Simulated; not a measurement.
Reactions of Cl3HSn (`[Cl][SnH]([Cl])[Cl]`).

Gas-phase electronic energies from the program, PBE0-D4/def2-TZVP geometries. CCSD(T)/CBS adds triple-zeta CCSD(T) − MP2 to the extrapolated MP2 energy (def2 sets, frozen cores). This one scheme is used for every species, atoms too. DFT in def2-TZVPP. No spin–orbit coupling; open shells (•) take unrestricted orbitals. Spin–orbit coupling would lower the free atoms: a little for F. def2 core potentials past Kr. Bonds to Br, In, Sn are less sure, by a few kJ/mol each and by 10 to 20 or more in all where they break to atoms, as the def2 sets lack core-valence functions. Scalar relativity is left out up to krypton. One conformer a species, not always the lowest.

```csv
reaction,CCSD(T)/CBS(def2) (kJ/mol)
`[Cl][SnH]([Cl])[Cl]` + `C=[CH][In]([F])[Cl]` → `[F][SnH]([Cl])[Cl]` + `C=[CH][In]([Cl])[Cl]`,-23
`[Cl][SnH]([Cl])[Cl]` + H• → `[Cl][Sn]([Cl])[Cl]`• + H₂,-143
`[Cl][SnH]([Cl])[Cl]` + `CSBCl` → `C[S][SnH]([Cl])[Cl]` + `ClBCl`,17
`[Cl][SnH]([Cl])[Cl]` + `C=C(N)[SiH3]` → `[SiH3][SnH]([Cl])[Cl]` + `C=C(N)Cl`,98
`[Cl][SnH]([Cl])[Cl]` + `C[SiH](F)S` → `[SH][SnH]([Cl])[Cl]` + `C[SiH](F)Cl`,-19
`[Cl][SnH]([Cl])[Cl]` + `[F][Al]([Br])[Br]` → `[Cl][SnH]([Cl])[Br]` + `[F][Al]([Cl])[Br]`,?
`[Cl][SnH]([Cl])[Cl]` + F• → `[Cl][Sn]([Cl])[Cl]`• + H–F,-278
`[Cl][SnH]([Cl])[Cl]` + `CC(C)(C)C#N` → `[CH3][Sn]([Cl])([Cl])[Cl]` + `CC(C)C#N`,?
`[Cl][SnH]([Cl])[Cl]` + `BN(C)CC` → `CC[N](C)[Sn]([Cl])([Cl])[Cl]` + BH₃,?
`[Cl][SnH]([Cl])[Cl]` + `C[O][In]([CH3])[NH2]` → `C[O][SnH]([Cl])[Cl]` + `[CH3][In]([NH2])[Cl]`,-45
```

Problem. Fill in the missing values. (Best estimate.)

Solution. The calculation gave: `[Cl][SnH]([Cl])[Cl]` + `[F][Al]([Br])[Br]` → `[Cl][SnH]([Cl])[Br]` + `[F][Al]([Cl])[Br]`: -15.3 kJ/mol; `[Cl][SnH]([Cl])[Cl]` + `CC(C)(C)C#N` → `[CH3][Sn]([Cl])([Cl])[Cl]` + `CC(C)C#N`: -43.9 kJ/mol; `[Cl][SnH]([Cl])[Cl]` + `BN(C)CC` → `CC[N](C)[Sn]([Cl])([Cl])[Cl]` + BH₃: +145.8 kJ/mol.

Largest T1 diagnostic: 0.015, for `[Cl][Sn]([Cl])[Cl]`•.

Wall times of runs on species here (2 to 16 atoms): PBE0-D4/def2-TZVPP single point (28 runs), 0.05 to 12 s each on 2 to 5 threads, plus one NVIDIA H100 GPU for 3 of the runs; PBE0-D4/def2-TZVP vibrational analysis (26 runs), 0.15 s to 17 min each on 2 to 5 threads, plus one NVIDIA H100 GPU for 5 of the runs. They ran on various AMD EPYC, Arm Neoverse and Intel Xeon processors (where recorded). Some hosts and some GPUs were shared, so the times are rough. The program was a development build.
